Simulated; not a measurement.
An input meant for Ga(NH3)2H3 (GaN₂H₉) (charge 0, singlet; atoms displaced at random, 0.15 Å in each coordinate).

```yaml
crystal:
  periodic: [false, false, false]
  atoms:
    - {symbol: Ga, position_ang: [0.208393, 0.113955, 0.107638]}
    - {symbol: N, position_ang: [0.146092, 0.324548, 2.306329]}
    - {symbol: H, position_ang: [-1.035152, -0.170153, 2.918996]}
    - {symbol: H, position_ang: [0.429697, 0.795664, 2.630456]}
    - {symbol: H, position_ang: [0.576942, -0.784145, 2.562367]}
    - {symbol: N, position_ang: [-0.050521, 0.071151, -2.091677]}
    - {symbol: H, position_ang: [-1.172523, 0.088087, -2.493164]}
    - {symbol: H, position_ang: [0.472729, -0.989470, -2.917630]}
    - {symbol: H, position_ang: [0.347542, 0.534422, -2.582891]}
    - {symbol: H, position_ang: [1.654881, -0.182668, -0.084815]}
    - {symbol: H, position_ang: [-0.899234, 1.369792, -0.134419]}
    - {symbol: H, position_ang: [-0.875393, -1.411070, -0.015785]}
basis:
  gaussian: {orbitals: def2-mTZVP}
hamiltonian: {xc: {name: wB97X-D}}
```

```sh
$ dft run in.yaml --threads 2 --pin off --events-out ev --progress --plain --max-ram 4352MiB
```

Q: Predict how the program answers.

A: The program refused the input. The method's name isn't one that the program takes here.
```
Error: YAML parse error: error: line 18 column 19: hamiltonian.xc: no functional is named "wB97X-D"; the names, which are not case-sensitive, are SVWN5, SPW92, PBE, PBE0, PBEsol, revPBE, revPBE0, RPBE, rPW86-PBE, HSE06, wPBEh, LC-wPBE, HISS, HF, BLYP, B3LYP, B3LYP5, BHLYP, CAM-B3LYP, r2SCAN, r2SCANh, r2SCAN0, r2SCAN50, B97, wB97, wB97X, wB97X-V, B97M-V, wB97M-V, B2PLYP, B2GP-PLYP, PBE0-DH, PBE-QIDH
16 | basis:
17 |   gaussian: {orbitals: def2-mTZVP}
18 | hamiltonian: {xc: {name: wB97X-D}}
```

The run behind this (12 atoms in its input) lasted 0.05 s of wall time on 2 threads of Arm Neoverse V1. The host was shared, so the time is rough. The program was a development build.
